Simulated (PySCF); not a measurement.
Distorted geometries of [Pb(CCH)3]+

[Pb(CCH)3]+ (singlet). PySCF 2.14.0, RKS B3LYP, Pb def2-SVP with ECP60, C def2-SVP, H def2-SVP; non-relativistic Hamiltonian with scalar-relativistic core potentials where named; density fitting; no spin-orbit coupling. Relaxed geometry:

```xyz
10

Pb    0.0000    0.0000   -0.7636
C     2.0922    0.0000   -0.7632
C     3.3093    0.0000   -0.7633
H     4.3894    0.0001   -0.7639
C    -1.0461    1.8119   -0.7632
C    -1.6547    2.8659   -0.7633
H    -2.1947    3.8013   -0.7639
C    -1.0461   -1.8119   -0.7632
C    -1.6546   -2.8659   -0.7633
H    -2.1946   -3.8013   -0.7639
```

**Question.** Order these distorted geometries by energy above the relaxed one, lowest first.
A.
```xyz
10

Pb    0.0503   -0.0971   -0.6639
C     2.2667    0.0557   -0.7494
C     3.0122   -0.1282   -0.9327
H     4.4724    0.0371   -0.4801
C    -0.9953    2.2064   -0.7190
C    -1.6105    2.6793   -1.0747
H    -2.2045    3.9582   -0.6728
C    -1.1053   -1.9458   -0.7927
C    -1.5714   -2.9388   -0.8391
H    -2.3145   -3.8269   -0.7105
```
B.
```xyz
10

Pb   -0.0375   -0.0025   -0.7377
C     2.0994    0.0156   -0.7655
C     3.3006   -0.0039   -0.8005
H     4.3546    0.0171   -0.8200
C    -0.9991    1.8060   -0.7389
C    -1.6661    2.8588   -0.7822
H    -2.1764    3.8164   -0.7291
C    -1.0176   -1.7666   -0.7737
C    -1.6171   -2.8882   -0.7140
H    -2.2409   -3.8528   -0.7734
```
C.
```xyz
10

Pb    0.0141    0.0150   -0.7784
C     2.1002    0.0029   -0.7459
C     3.2896   -0.0214   -0.7862
H     4.4081    0.0182   -0.7571
C    -0.9950    1.7479   -0.7465
C    -1.6345    2.8695   -0.7914
H    -2.1699    3.7854   -0.7228
C    -1.0745   -1.8057   -0.7863
C    -1.6586   -2.8706   -0.7709
H    -2.2796   -3.7413   -0.7494
```

**Answer.** B (0.40 eV), C (0.43 eV), A (46.18 eV).

**Question.** Which forces (eV/Å) act in the one that lies 46.18 eV up?

**Answer.** 
```
Pb    -0.26    2.38    0.14
C   -162.43   36.77   36.96
C    166.07  -36.25  -34.54
H     -4.60   -1.22   -2.53
C     84.53  -70.45   46.35
C    -85.12   72.18  -43.91
H      1.16   -4.45   -2.60
C      8.67   16.78    0.59
C    -10.03  -17.38    0.14
H      2.02    1.65   -0.61
```
Forces carry noise of the integration grid, about 0.01 to 0.03 eV/Å.

Cost: 4 timed runs behind this (inputs of 10 atoms) needed 8.5 s to 2 min of wall time each, on 2 threads of Arm Neoverse N1. The hosts were shared with other jobs.
